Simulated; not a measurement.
Ar XIII, configuration [He] 2s1 2p2 3p1 (not the ground configuration).

Method: non-relativistic Kohn-Sham, PW91, spin-unpolarised, spherical densities, point nucleus; computed with a radial shooting solver on a logarithmic mesh with Libxc functionals.

Energy parts (Ry):
| part | energy |
|---|---|
| total | -827.81832 |
| kinetic | 827.47526 |
| electron-nucleus | -1748.48816 |
| Hartree | 127.07600 |
| exchange-correlation | -33.88142 |

Orbitals (lengths in bohr, moments of r in powers of bohr; r(max) is where P^2 peaks; r(90%) holds 90 % of the orbital's charge):
| orbital | occ. | eigenvalue (Ry) | <1/r> | r(90%) | r(max) |
|---|---|---|---|---|---|
| 1s | 2 | -269.2241 | 17.61 | 0.153 | 0.05643 |
| 2s | 1 | -52.86135 | 3.963 | 0.573 | 0.3184 |
| 2p | 2 | -49.60574 | 3.902 | 0.524 | 0.2549 |
| 3p | 1 | -19.71059 | 1.583 | 1.29 | 0.8250 |

The highest occupied level is 3p at -268.18 eV. Summed over all electrons, <r^2> = 1.323 bohr^2, which gives a Langevin (diamagnetic) susceptibility term of -1.05 x 10^-6 cm^3/mol. The density falls to 0.001 e/bohr^3 at r = 1.80 bohr. Virial ratio -V/T = 2.00041. The electron density at the nucleus is 3738 e/bohr^3.

Timing: the run behind this took 0.03 s of wall time on one thread (processor not recorded).
